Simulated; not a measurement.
An input meant for [SmCl6]3- (SmCl₆³⁻) (charge -3, sextet).

```yaml
crystal:
  periodic: [false, false, false]
  atoms:
    - {symbol: Sm, position_ang: [-0.000008, 0.000008, 0.000010]}
    - {symbol: Cl, position_ang: [-0.020969, -0.003019, 2.785159]}
    - {symbol: Cl, position_ang: [0.020936, 0.003248, -2.785173]}
    - {symbol: Cl, position_ang: [2.804815, 0.009870, 0.021093]}
    - {symbol: Cl, position_ang: [-2.804767, -0.010075, -0.021114]}
    - {symbol: Cl, position_ang: [-0.009921, 2.785206, 0.002946]}
    - {symbol: Cl, position_ang: [0.009925, -2.785249, -0.002932]}
basis:
  gaussian: {orbitals: def2-mTZVPP, final_grid: {core_spheres: 1, valence_spheres: 1, degree: 5}}
total_charge: -3
magnetization: {spin_polarized: true, initial_magnetization: 5}
hamiltonian: {xc: {name: PBE}}
scf: {omitted_lower_state_checks: [starts]}
```

```sh
$ dft run in.yaml --threads 4 --pin off --events-out ev --progress --plain --max-ram 6963MiB
```

Shortened log:

```
Functional definition: PBE
basis functions trapped inside cores are left out: 1
2242 factors; their error is unknown
mean field evaluation 1: about -92634.9847 eV, gradient 2.9e2 eV
mean field evaluation 2: about -82313.6864 eV, gradient 2.1e3 eV
mean field evaluation 4: about -87680.2884 eV, gradient 1.6e3 eV
mean field evaluation 8: about -92995.9201 eV, gradient 2.5e1 eV
mean field evaluation 16: about -93020.7652 eV, gradient 2.3e0 eV
mean field evaluation 32: about -93027.9216 eV, gradient 2.9e-1 eV
mean field -93027.10622541 eV, -3418.6830977466 hartree, gradient 1.2e-5 eV, S^2 8.758029; 0 other end points of the search recorded, 0 dependent functions left out
reference -93027.10659302 eV, -3418.6831112559 hartree; 72, 67 occupied and 158, 163 virtual orbitals, 2242 factors
Total energy: -93027.10659302 eV, -3418.6831112559 hartree
Checks for a lower state left out: starts
```

In this input the integration grid is far too coarse. The calculation finished and met its thresholds. The result belongs to that input, not to the species as meant.

In the def2 sets Sm takes a core potential; there is no spin–orbit coupling. With an open 4f shell the SCF may have ended on a state above the lowest. A multiply charged anion in the gas phase is held together partly by the finite basis. The highest occupied level of an anion often lies above zero with these methods, and sets without diffuse functions describe the outer electron poorly.

The calculation behind this (7 atoms in its input) took 14 s of wall time on 4 threads of Arm Neoverse V2. The host was shared, and the program was a development build.
